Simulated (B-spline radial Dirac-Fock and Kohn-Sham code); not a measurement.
Radiative decay of the 2p3/2 hole in Rf⁶⁺

System: the Rf⁶⁺ ion, [Rn] 5f12 (tabulated as the ground configuration, which this calculation does not bear out).

The run's input, task.json:

```json
{"items": [{
  "Z": 104,
  "q": 6,
  "cfg": [[1, 0, 2], [2, 0, 2], [2, 1, 6], [3, 0, 2], [3, 1, 6], [3, 2, 10], [4, 0, 2], [4, 1, 6], [4, 2, 10], [4, 3, 14], [5, 0, 2], [5, 1, 6], [5, 2, 10], [5, 3, 12], [6, 0, 2], [6, 1, 6]],
  "A": 267,
  "rrms": 5.9532,
  "do": ["binding", "quiet", "decay"],
  "holes": ["K", "L1", "L2", "L3", "M1", "M2", "M3", "M4", "M5", "N1", "N2", "N3", "N4", "N5", "N6", "N7"]
}]}
```

Command: `python xray_run.py task.json out`

The computed values come from a radial finite-basis atomic code: a relativistic independent-particle model: LDA orbitals of the hole state, radiative multipoles to third order, Auger rates from the Coulomb interaction with a continuum orbital, Dirac-Fock energies.

```tsv
line	multipole	energy (eV)	width (meV)	share (%)
L3-M1	E1	14678.7	341	5.39
L3-M2	E2	15139.7	4.60	0.0726
L3-M3	E2	16839.7	4.31	0.0682
L3-M4	E1	17542.4	470	7.43
L3-M5	E1	17855.1	4120	65.1
L3-N1	E1	20601.8	88.6	1.40
L3-N4	E1	21629.1	98.9	1.56
L3-N5	E1	21711.1	924	14.6
L3-N6	E2	–	1.99	0.0315
L3-N7	E2	–	10.8	0.171
L3-O1	E1	22326.0	25.1	0.396
L3-O4	E1	22682.6	22.2	0.351
L3-O5	E1	22701.3	208	3.29
L3-P1	E1	22798.9	5.66	0.0895
L3-O7	E2	22861.7	1.66	0.0262
```

The listed lines hold 99.9 % of the radiative rate. A dash stands for an energy that rests on an unreliable hole state. The radiative width is 6.33 eV in the length form and 6.43 eV in the velocity form; the two differ because the transition energies are not eigenvalue differences of the potential that gave the orbitals.
